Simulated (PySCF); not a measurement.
Match the calculated data to a structure.

All candidates are C3H6F4Si.

- UV, first state: lowest singlet excitation: 7.68 eV (161 nm, f = 0.019) [TDDFT B3LYP/def2-SVPD]
- Polarisability: 66.8 au [B3LYP/def2-SVPD]
- 1H NMR: chemical shifts (computed TMS as zero) by class: 4.98 (2 H), 4.40 (2 H), 1.92 (2 H) ppm [GIAO PBE0/pcSseg-1]
- UV, strongest line: among the 8 lowest singlet transitions: S6 at 8.78 eV (141 nm, f = 0.093) [TDDFT B3LYP/def2-SVPD]
- 13C NMR: chemical shifts (computed TMS as zero) by class: 136.8 (1 C), 77.3 (1 C), 20.9 (1 C) ppm [GIAO PBE0/pcSseg-1]
- Dipole: 2.50 D [B3LYP/def2-SVPD]
- Rotational structure: rotational constants A, B, C: 3.456, 0.777, 0.734 GHz [GFN2-xTB]
- Triplet: lowest triplet excitation (Tamm–Dancoff): 7.23 eV [TDA B3LYP/def2-SVPD]

The electronic properties come from PySCF, for the isolated species, density fitting. Levels stand in brackets. One conformer (not necessarily the lowest) at the GFN2-xTB geometry, without solvent, vibrations or thermal averaging. Each NMR value is the plain mean over a class of atoms that symmetry, rotation or inversion makes alike.

Problem. Which candidate is it?
A. `CC[Si@@H](F)C(F)(F)F`
B. `FC[SiH2]CC(F)(F)F`
C. `C[Si@H](F)CC(F)(F)F`

Solution. B. It is `FC[SiH2]CC(F)(F)F`. Numbering: `[F:1][CH2:2][SiH2:3][CH2:4][C:5]([F:6])([F:7])[F:8]`. Its formula, C3H6F4Si, gives 0 degrees of unsaturation, so no ring and no π bond. 3 carbons fall into 3 classes; from least to most shielded: CF3 carbon [C5] (136.8 ppm), sp3 C–F carbon [C2] (77.3 ppm), sp3 carbon bound to silicon [C4] (20.9 ppm). Hydrogen classes from least to most shielded: 2 H on an sp3 C–F carbon, C2 (4.98 ppm), 2 H on an SiH2 silicon, Si3 (4.40 ppm), 2 H on an sp3 carbon bound to silicon, C4 (1.92 ppm). The optimised geometry has point group C1 and is an asymmetric top.

The others, at the same levels:
- `CC[Si@@H](F)C(F)(F)F` fails: its computed 13C shifts are 136.4 (1 C), 9.8 (1 C), 7.7 (1 C) ppm, 1H shifts are 4.99 (1 H), 1.52 (1 H), 1.26 (3 H), 0.87 (1 H) ppm and lowest singlet excitation is 7.47 eV (166 nm, f = 0.016) (against 7.68 eV).
- `C[Si@H](F)CC(F)(F)F` fails: its computed 13C shifts are 136.0 (1 C), 27.8 (1 C), 0.7 (1 C) ppm, 1H shifts are 5.43 (1 H), 2.02 (1 H), 1.87 (1 H), 0.57 (3 H) ppm and lowest singlet excitation is 8.10 eV (153 nm, f = 0.008) (against 7.68 eV).

Each candidate is one conformer, not necessarily the lowest. Dipoles, sizes and rotational constants follow the conformer. The torsions of the flexible species, by atom-mapped SMILES:
- `[F:1][CH2:2][SiH2:3][CH2:4][C:5]([F:6])([F:7])[F:8]`: F1–C2–Si3–C4 -58°, C2–Si3–C4–C5 -179°, Si3–C4–C5–F6 -59°
- `[CH3:1][CH2:2][Si@@H:3]([F:4])[C:5]([F:6])([F:7])[F:8]`: C1–C2–Si3–F4 64°, C2–Si3–C5–F6 70°
- `[CH3:1][Si@H:2]([F:3])[CH2:4][C:5]([F:6])([F:7])[F:8]`: C1–Si2–C4–C5 -71°, Si2–C4–C5–F6 -57°

Wall time of the runs with 14 atoms in the input: PBE0/pcSseg-1 NMR shielding (3 runs), 24 to 41 s each; TDDFT B3LYP/def2-SVPD (3 runs), 83 to 94 s each. They ran on one thread of Arm Neoverse N1 or Arm Neoverse V1. This isn't a like-for-like benchmark. The hosts were shared with other jobs.
